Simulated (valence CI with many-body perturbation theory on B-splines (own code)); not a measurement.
# Sensitivity of CI+MBPT for Cm90+

Calculated by relativistic CI+MBPT: four valence electrons over a frozen Dirac-Fock core [He], radial functions for each j: 6 s, 6 p, 5 d, 3 f, 1 g, with the one-electron correlation potential Σ1, the two-electron term Σ2, the three-electron term Σ3, Breit, model QED; selected CI, second order for the rest, scaled by the run's own slope (own B-spline code, finite nucleus).

The last digits are not significant, and no measured levels were compared; by estimate large intervals hold to a few tenths of a per cent, small ones and those within an open d or f shell to about a per cent.

The reference run has the lowest level (2s^2 2p1/2^2) J=0 and an ionisation energy of 34587.4 eV. Its largest variational space holds 7269 state functions.

Levels are named by their leading jj configuration (3d3/2^4 stands for four electrons in 3d with j = 3/2), which in mixed levels can hold well under half, so a name can repeat and another be missing. Letters in brackets count levels of one name in rising energy.

Changed runs:
A. correlating orbitals by l 3 3 3 2 1 → 4 4 0 0 0; box radius (bohr) 0.64141 → 2.71
B. correlating orbitals by l 3 3 3 2 1 → 4 4 3 0 0; Breit term on → off
C. scale of Σ1 1 → 0
D. start configuration 2s2 2p2 → 2s2 2p3 (bad on purpose)

Excitation energies of the reference run in eV, and shifts in cm⁻¹:

```
                     Level  Reference      A         B      C
    (2s^2 2p1/2 2p3/2) J=1       4934   -991   +539405  -4154
    (2s^2 2p1/2 2p3/2) J=2       4950   +466   +689761  -4152
    (2s 2p1/2^2 2p3/2) J=2       5410   +511   +240005   +584
    (2s 2p1/2^2 2p3/2) J=1       5538  +5784   +168970   +581
        (2s^2 2p3/2^2) J=2       9943   -670  +1093359  -8283
        (2s^2 2p3/2^2) J=0      10037   -157   +926524  -8293
(2s 2p1/2 2p3/2^2) J=2 [a]      10312  -2982   +719167  -3576
    (2s 2p1/2 2p3/2^2) J=3      10357   +879   +967073  -3566
    (2s 2p1/2 2p3/2^2) J=0      10465  +1887   +579924  -3589
(2s 2p1/2 2p3/2^2) J=1 [a]      10497  +4207   +692797  -3574
(2s 2p1/2 2p3/2^2) J=2 [b]      10500  +5966   +830867  -3574
(2s 2p1/2 2p3/2^2) J=1 [b]      10508  +4047   +689810  -3579
    Ionisation energy (eV)    34587.4   -0.9    +106.0   -0.8
```

Run D: It gave no result: the electrons of core and valence do not add up to the charge. The program said: "core and valence hold 7 electrons, the ion has 6".

Time and hardware: 4 of the runs behind this needed 4.1 to 6.1 s of wall time each, on one thread of Arm Neoverse V1. The hosts were shared with other jobs, which can slow a run.
